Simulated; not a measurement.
A made-up structure of C3HSi, doublet:

```
5
angstrom
C -2.5054 -0.0259 1.0493
Si -1.3802 0.9179 0.0332
C 0.2265 0.1169 -0.1656
C 1.3407 -0.3090 -0.3733
H -2.9723 -0.5376 1.8516
```

It is relaxed with PBE-D4/def2-SVP and then PBE0-D4/def2-TZVP. Atoms count as bonded within 1.22 times the sum of their covalent radii (H–H: 0.88 Å). The end point is not checked to be a true minimum.

Does its bonding change? (A judgement: the text doesn't fix the answer.)

Computed: Yes. Formed: Si2–C4; broken: none.

Where it ends: The first stage lowers the energy by 0.91 eV in 16 steps. It ends as C₃HSi ([CH][Si]1[C][C]1):
C1  (-2.394, -0.124, 1.072)
Si2  (-0.873, 0.106, 0.433)
C3  (0.384, -0.544, -0.684)
C4  (0.794, 0.539, -0.140)
H5  (-3.201, 0.185, 1.714)
(Å)

Labels in which every atom is bracketed show which atoms are joined, not bond orders.

For scale, one of the runs: PBE0-D4/def2-TZVP relaxation, 136 basis functions, launched by `dft run in.yaml --threads 2 --pin off --events-out ev --progress --plain --max-ram 4352MiB`. Hardware: 2 CPU threads of an Arm Neoverse V1, shared host. Wall time about 2.9 min.
